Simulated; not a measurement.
Results at the PBE0-D4/def2-TZVP geometry: LUMO energy (B3LYP/def2-TZVPP) -1.39 eV; size of the dipole moment (ωB97M-V/def2-TZVPP) 1.42 D; HOMO–LUMO gap (B3LYP/def2-TZVPP) 5.46 eV.

Each molecule was computed in one conformer, which needn't be the lowest.

(1) Which molecule gave them?
A. `[BH2][GeH]([CH3])[CH3]`
B. `O[SiH]1C[Se]1`
C. `FC1(F)O[SiH2][SiH2]1`
D. `NC1[O][Al]([SH])[SiH2]1`

Answers

(1) D. The others give `[BH2][GeH]([CH3])[CH3]`: -2.39, 0.56, 5.15; `FC1(F)O[SiH2][SiH2]1`: -0.90, 3.43, 7.21; `O[SiH]1C[Se]1`: -0.57, 1.99, 5.78.

B3LYP here is the variant with VWN-RPA as its local correlation; programs differ in this.

Wall time of a run on species here: PBE0-D4/def2-TZVP vibrational analysis, 93 s. It ran on 4 threads of Arm Neoverse V1. Shared host; development build.
